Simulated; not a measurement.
`C[Se]BCl` + `[CH3][SnH3]` → `ClB[CH2][SnH3]` + `C[SeH]`  (formal exchange of groups at a B–Se bond)

Gas-phase electronic energies from the program, PBE0-D4/def2-TZVP geometries. CCSD(T)/CBS is the MP2 limit (def2-TZVPP, def2-QZVPP) plus CCSD(T) − MP2 in def2-TZVPP, frozen cores. DFT in def2-TZVPP. B3LYP here is the variant with VWN-RPA as its local correlation; programs differ in this. Elements past krypton have def2 core potentials. For Se, Sn outer-core shells are correlated without core-valence functions, which leaves a few kJ/mol of doubt a bond. Scalar relativity is left out up to krypton. One conformer a species, not always the lowest.

Is it downhill or uphill in electronic energy at CCSD(T)/CBS, and by how much? (An estimate is asked.)

The calculation gave: Uphill: ΔE = +47.8 kJ/mol.

What do these levels give: r2SCAN-D4, B3LYP-D4, ωB97X-V, B2PLYP, PBE, r2SCAN, B3LYP, MP2/def2-TZVPP, SCS-MP2/def2-TZVPP, HF/def2-QZVPP, SCS-MP2/def2-QZVPP, MP2/CBS(def2)? (Estimate.)

Computed: r2SCAN-D4 50.1, B3LYP-D4 46.1, ωB97X-V 45.2, B2PLYP 49.0, PBE 53.1, r2SCAN 50.5, B3LYP 48.0, MP2/def2-TZVPP 50.2, SCS-MP2/def2-TZVPP 47.9, HF/def2-QZVPP 38.9, SCS-MP2/def2-QZVPP 47.6, MP2/CBS(def2) 50.3 kJ/mol.

Largest T1 diagnostic among the species: 0.012.

From PBE to PBE0 (25 % exact exchange), in def2-TZVPP and without D4, ΔE moves by −3.3 kJ/mol. In def2-TZVPP, CCSD(T) changes the Hartree–Fock value by +8.0 kJ/mol (the triples alone add +2.2 kJ/mol) and MP2 changes it by +10.5 kJ/mol.

Wall times of runs on species here (6 to 10 atoms): PBE0-D4/def2-TZVPP single point (4 runs), 0.95 to 2.9 s each; r2SCAN-D4/def2-TZVPP single point (4 runs), 1.5 to 4.5 s each; PBE0-D4/def2-TZVP relaxation (4 runs), 4.8 to 76 s each; CCSD(T)/def2-TZVPP single point (4 runs), 12 s to 2.5 min each. They ran on 2 to 4 threads of Arm Neoverse V1 (where recorded). Some hosts were shared, and the program was a development build.
